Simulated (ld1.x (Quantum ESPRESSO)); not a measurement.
**An odd input for ld1.x (Quantum ESPRESSO) 7.5 (dysprosium (Dy))**

Command:

```bash
ld1.x < Dy.in > Dy.out
```

Input:

```
&input
   title='Dy', zed=66., rel=1, dft='PBE', iswitch=3,
   config='[Xe] 4f10 5d0 6s1.75 6p0.25',
   nld=4, rlderiv=3.95, eminld=-6.0, emaxld=5.0, deld=0.02
 /
 &inputp
   pseudotype=3, lpaw=.true., tm=.true., lloc=-1, rcloc=2.60,
   nlcc=.true., new_core_ps=.true.,
   which_augfun='PSQ', rmatch_augfun_nc=.true.,
   file_pseudopw='Dy.UPF', file_wfcaegen='ae.wfc', file_wfcncgen='nc.wfc', file_beta='beta', file_chi='chi', file_wfcusgen='us.wfc'
 /
8
5S  1  0   2.00   0.00  1.70  2.05  0.0
6S  2  0   1.75   0.00  1.70  2.05  0.0
5P  2  1   6.00   0.00  2.80  3.20  0.0
6P  3  1   1.25   0.00  2.80  3.20  0.0
5D  3  2   0.00   0.00  2.80  3.65  0.0
5D  3  2   0.00   1.25  2.80  3.65  0.0
4F  4  3  10.00   0.00  0.90  1.15  0.0
4F  4  3   0.00   1.20  0.90  1.15  0.0
 &test
   configts(1)='4f10 5s2 5p6 5d0 6s1.75 6p0.25'
 /
```

This is an input that runs to its end, with one change: occupation of 6P in the list raised by one against config. The unchanged file is no sound one. The ghost test of this file was not conclusive. Its overlap operator is not positive definite in a basis up to 400 Ry (lowest eigenvalue p -0.82), so the file is unfit for use: the generalised eigenproblem breaks down once the basis is large enough, and its test numbers describe a broken file.

Question: How does the run end?

Answer: The program refuses the input: "ld1_setup: mismatched all-electron/pseudo occupations".

```
Program LD1 v.7.5

 %%%%%%%%%%%%%%%%%%%%%%%%%%%%%%%%%%%%%%%%%%%%%%%%%%%%%%%%%%%%%%%%%%%%%%%%%%%%%%
     Error in routine ld1_setup (4):
     mismatched all-electron/pseudo occupations
 %%%%%%%%%%%%%%%%%%%%%%%%%%%%%%%%%%%%%%%%%%%%%%%%%%%%%%%%%%%%%%%%%%%%%%%%%%%%%%

     stopping ...
```
